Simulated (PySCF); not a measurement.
Intended: FGe, doublet, geometry from GFN2-xTB, HF/cc-pVTZ (PySCF).

Here is a job for PySCF.
```python
from pyscf import gto, scf

mol = gto.M(
    atom='''
Ge   -0.00000000   -0.00000000   -0.40135630
F     0.00000000    0.00000000    1.42704462
''',
    basis='cc-pvtz',
    spin=1,
    verbose=3,
    unit='Bohr',
)

mf = scf.UHF(mol)
mf.kernel()
```

It wrote (shortened):

```
converged SCF energy = -2172.98600180346  <S^2> = 0.76873171  2S+1 = 2.0186448
```

Q: What went wrong, and how is it mended?

A: unit='Bohr' was typed over coordinates in ångström. The run ends without an error, but with the wrong result: -2172.98600 Eh against -2174.88569 Eh for the correct input (1192.1 kcal/mol). Signs: nuclear repulsion 157.51 Eh in place of 83.35 Eh. Mend: drop the unit.
```diff
     spin=1,
-    unit='Bohr',
 )
```
